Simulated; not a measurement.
Consider the substitution at a C–C bond: `C=CC1(C=C)CC1` + `[NH2][GeH2][F]` → `C=C[NH][GeH2][F]` + `C=CC1CC1`.

Calculated with an electronic-structure code (gas phase, PBE0-D4/def2-TZVP geometries, no zero-point term in ΔE). CBS: MP2 limit from def2 TZ/QZ plus the TZ coupled-cluster correction, frozen cores. DFT in def2-TZVPP. B3LYP here is the variant with VWN-RPA as its local correlation; programs differ in this. For Ge outer-core shells are correlated without core-valence functions, which leaves a few kJ/mol of doubt a bond. Scalar relativity is left out up to krypton. One conformer a species, not always the lowest.

```json
{"level": "PBE-D4", "ΔE (kcal/mol)": "0.6"}
{"level": "B3LYP-D4", "ΔE (kcal/mol)": "1.1"}
{"level": "PBE", "ΔE (kcal/mol)": "-0.6"}
{"level": "r2SCAN", "ΔE (kcal/mol)": "0.3"}
{"level": "B3LYP", "ΔE (kcal/mol)": "-0.8"}
{"level": "HF/def2-TZVPP", "ΔE (kcal/mol)": "0.0"}
{"level": "CCSD(T)/def2-TZVPP", "ΔE (kcal/mol)": "3.7"}
{"level": "MP2/def2-QZVPP", "ΔE (kcal/mol)": "4.8"}
```

(1) What does CCSD(T)/CBS give? (An estimate is asked.)

Largest T1 diagnostic among the species: 0.012.

Answers

(1) The calculation gave: +4.0 kcal/mol. The listed levels differ from it by -3.4, -2.9, -4.6, -3.7, -4.8, -4.0, -0.3, 0.8 kcal/mol.

In def2-TZVPP, CCSD(T) changes the Hartree–Fock value by +3.7 kcal/mol (the triples alone add +0.5 kcal/mol) and MP2 changes it by +4.6 kcal/mol. The D4 term adds +1.9 kcal/mol with B3LYP and +1.1 kcal/mol with PBE0; it sums over pairs of atoms, weighted by their polarisabilities, and B3LYP, whose exchange is more repulsive, gets the larger term.

CCSD(T)/CBS has its own doubt, a few kJ/mol and more with outer-core shells, so smaller differences from it don't rank the levels.

Wall times of runs on species here (7 to 17 atoms): PBE-D4/def2-TZVPP single point (4 runs), 1.8 to 3.2 s each on 2 to 4 threads, plus one NVIDIA H100 GPU for one of the runs; PBE0-D4/def2-TZVP vibrational analysis (2 runs), 51 s to 3 min each on 2 to 4 threads. They ran on various AMD EPYC, Arm Neoverse and Intel Xeon processors. The hosts and some GPUs were shared with other jobs. The program was a development build.
